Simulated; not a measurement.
Reactions of `C[SiH]([AlH2])O[SiH3]`.

Computed with an electronic-structure code on PBE0-D4/def2-TZVP structures; ΔE is electronic, products minus reactants. CCSD(T)/CBS adds triple-zeta CCSD(T) − MP2 to the extrapolated MP2 energy (def2 sets, frozen cores). This one scheme is used for every species. DFT in def2-TZVPP. One conformer a species, not always the lowest.

| reaction | CCSD(T)/CBS(def2) (kJ/mol) |
| --- | --- |
| `C[SiH]([AlH2])O[SiH3]` + CH₄ → `C[SiH](C)O[SiH3]` + `[AlH3]` | -14 |
| `C[SiH]([AlH2])O[SiH3]` + NH₃ → `C[SiH](N)[AlH2]` + silanol | ? |
| `C[SiH]([AlH2])O[SiH3]` + H₂O → `C[SiH](O)O[SiH3]` + `[AlH3]` | -127 |
| `C[SiH]([AlH2])O[SiH3]` → `[AlH2][O]C[SiH2][SiH3]` | 157 |
| `C[SiH]([AlH2])O[SiH3]` → `C[O][AlH][SiH2][SiH3]` | 122 |

Problem. Fill in the missing values. (Estimate.)

Solution. The calculation gave: `C[SiH]([AlH2])O[SiH3]` + NH₃ → `C[SiH](N)[AlH2]` + silanol: +64.0 kJ/mol.

Largest T1 diagnostic: 0.014, for `C[O][AlH][SiH2][SiH3]`.

Wall times of runs on species here: PBE0-D4/def2-TZVP relaxation (11 runs), 0.8 s to 3.4 min each. They ran on 2 to 4 threads of various AMD EPYC, Arm Neoverse and Intel Xeon processors (where recorded), plus one NVIDIA H100 GPU for 2 of the runs. Some shared hosts and GPUs; development build.
